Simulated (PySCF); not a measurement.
Isomers of C5H13FSSi, mass 152.049 u with the commonest isotopes. The calculation used PBE0/pcSseg-1 in PySCF (dipole) on a GFN2-xTB geometry, gas phase. One conformer each, none proved a minimum here; rigid rotors.

**Question.** Order these by rotational constant B, largest first.
A. `[CH3:1][S:2][CH2:3][Si:4]([CH3:5])([CH3:6])[CH2:7][F:8]` with C1–S2–C3–Si4 178°, S2–C3–Si4–C5 -65°, C3–Si4–C7–F8 54°
B. `[CH3:1][CH2:2][CH2:3][S:4][Si@H:5]([CH3:6])[CH2:7][F:8]` with C1–C2–C3–S4 -177°, C2–C3–S4–Si5 -67°, C3–S4–Si5–C6 -44°, S4–Si5–C7–F8 -174°
C. `[CH3:1][S:2][C:3]([CH3:4])([CH3:5])[SiH2:6][CH2:7][F:8]` with C1–S2–C3–C4 61°, S2–C3–Si6–C7 -159°, C3–Si6–C7–F8 -56°
D. `[CH3:1][S:2][Si@@H:3]([F:4])[C:5]([CH3:6])([CH3:7])[CH3:8]` with C1–S2–Si3–F4 46°
E. `[CH3:1][S:2][CH2:3][SiH2:4][C:5]([CH3:6])([CH3:7])[F:8]` with C1–S2–C3–Si4 80°, S2–C3–Si4–C5 92°, C3–Si4–C5–C6 -56°

**Answer.** D (925.0 MHz), C (823.2 MHz), A (752.1 MHz), E (700.4 MHz), B (618.3 MHz).

**Question.** Order these by out-of-plane moment Σ m c² = (Ia + Ib − Ic)/2, smallest first.
A. `[CH3:1][CH2:2][CH2:3][S:4][Si@H:5]([CH3:6])[CH2:7][F:8]` with C1–C2–C3–S4 -177°, C2–C3–S4–Si5 -67°, C3–S4–Si5–C6 -44°, S4–Si5–C7–F8 -174°
B. `[CH3:1][S:2][CH2:3][SiH2:4][C:5]([CH3:6])([CH3:7])[F:8]` with C1–S2–C3–Si4 80°, S2–C3–Si4–C5 92°, C3–Si4–C5–C6 -56°
C. `[CH3:1][S:2][CH2:3][Si:4]([CH3:5])([CH3:6])[CH2:7][F:8]` with C1–S2–C3–Si4 178°, S2–C3–Si4–C5 -65°, C3–Si4–C7–F8 54°
D. `[CH3:1][S:2][C:3]([CH3:4])([CH3:5])[SiH2:6][CH2:7][F:8]` with C1–S2–C3–C4 61°, S2–C3–Si6–C7 -159°, C3–Si6–C7–F8 -56°
E. `[CH3:1][S:2][Si:3]([CH3:4])([CH3:5])[CH2:6][CH2:7][F:8]` with C1–S2–Si3–C4 56°, S2–Si3–C6–C7 -159°, Si3–C6–C7–F8 -55°
F. `[CH3:1][S:2][Si@@H:3]([F:4])[C:5]([CH3:6])([CH3:7])[CH3:8]` with C1–S2–Si3–F4 46°

**Answer.** A (46.89 u·Å²), F (66.16 u·Å²), B (78.19 u·Å²), D (84.77 u·Å²), C (89.06 u·Å²), E (107.01 u·Å²).

**Question.** Order these by radius of gyration √(Σ m r²/M), smallest first.
A. `[CH3:1][S:2][Si@@H:3]([F:4])[C:5]([CH3:6])([CH3:7])[CH3:8]` with C1–S2–Si3–F4 46°
B. `[CH3:1][S:2][C:3]([CH3:4])([CH3:5])[SiH2:6][CH2:7][F:8]` with C1–S2–C3–C4 61°, S2–C3–Si6–C7 -159°, C3–Si6–C7–F8 -56°
C. `[CH3:1][S:2][Si:3]([CH3:4])([CH3:5])[CH2:6][CH2:7][F:8]` with C1–S2–Si3–C4 56°, S2–Si3–C6–C7 -159°, Si3–C6–C7–F8 -55°
D. `[CH3:1][S:2][CH2:3][SiH2:4][C:5]([CH3:6])([CH3:7])[F:8]` with C1–S2–C3–Si4 80°, S2–C3–Si4–C5 92°, C3–Si4–C5–C6 -56°
E. `[CH3:1][S:2][CH2:3][Si:4]([CH3:5])([CH3:6])[CH2:7][F:8]` with C1–S2–C3–Si4 178°, S2–C3–Si4–C5 -65°, C3–Si4–C7–F8 54°
F. `[CH3:1][CH2:2][CH2:3][S:4][Si@H:5]([CH3:6])[CH2:7][F:8]` with C1–C2–C3–S4 -177°, C2–C3–S4–Si5 -67°, C3–S4–Si5–C6 -44°, S4–Si5–C7–F8 -174°

**Answer.** A (2.150 Å), B (2.217 Å), C (2.240 Å), D (2.340 Å), E (2.369 Å), F (2.506 Å).

| SMILES | point group | Ia (u·Å²) | Ib (u·Å²) | Ic (u·Å²) | κ | μa (D) | μb (D) | μc (D) |
| --- | --- | --- | --- | --- | --- | --- | --- | --- |
| CCCS[Si@H](C)CF | C1 | 184.23 | 817.39 | 907.85 | -0.94 | 2.10 | 0.90 | 0.81 |
| CSC[Si](C)(C)CF | C1 | 270.14 | 671.94 | 763.97 | -0.85 | 0.05 | 0.39 | 1.09 |
| CS[Si@@H](F)C(C)(C)C | C1 | 222.46 | 546.37 | 636.50 | -0.82 | 0.38 | 0.08 | 0.70 |
| CSC[SiH2]C(C)(C)F | C1 | 188.98 | 721.52 | 754.11 | -0.97 | 0.63 | 1.42 | 1.28 |
| CSC(C)(C)[SiH2]CF | C1 | 218.46 | 613.91 | 662.83 | -0.92 | 0.20 | 1.05 | 0.14 |
| CS[Si](C)(C)CCF | C1 | 247.98 | 621.98 | 655.94 | -0.93 | 0.58 | 1.27 | 0.43 |

Time and hardware: 6 timed runs behind this (PBE0/pcSseg-1 NMR shielding; inputs of 21 atoms) took 76 to 95 s of wall time each (median 84 s), on one thread of Arm Neoverse N1. The hosts were shared with other jobs, which can slow a run.
